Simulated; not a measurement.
Consider the substitution at a C–Si bond: `C[SiH](Cl)[SiH2]O` + `BN[SiH3]` → `BN(C)[SiH3]` + `O[SiH2][SiH2]Cl`.

Calculated with an electronic-structure code (gas phase, PBE0-D4/def2-TZVP geometries, no zero-point term in ΔE). CCSD(T)/CBS is the MP2 limit (def2-TZVPP, def2-QZVPP) plus CCSD(T) − MP2 in def2-TZVPP, frozen cores. DFT in def2-TZVPP. One conformer a species, not always the lowest.

```csv
level,ΔE (kJ/mol),difference from CCSD(T)/CBS
r2SCAN-D4,85.5,3.4
PBE0-D4,82.7,0.6
ωB97X-V,80.2,-1.9
B2PLYP,81.6,-0.5
r2SCAN,85.4,3.3
HF/def2-TZVPP,80.0,-2.1
CCSD/def2-TZVPP,80.1,-2.0
CCSD(T)/def2-TZVPP,79.7,-2.4
HF/def2-QZVPP,79.6,-2.5
MP2/def2-QZVPP,84.9,2.8
CCSD(T)/CBS,82.1,0
```

Largest T1 diagnostic among the species: 0.012.

CCSD(T)/CBS has its own doubt, a few kJ/mol and more with outer-core shells, so smaller differences from it don't rank the levels.

Wall times of runs on species here: CCSD(T)/def2-TZVPP single point (4 runs), 13 s to 11 min each. They ran on 2 to 4 threads of Arm Neoverse V1 or Arm Neoverse V2 (where recorded). Some shared hosts; development build.
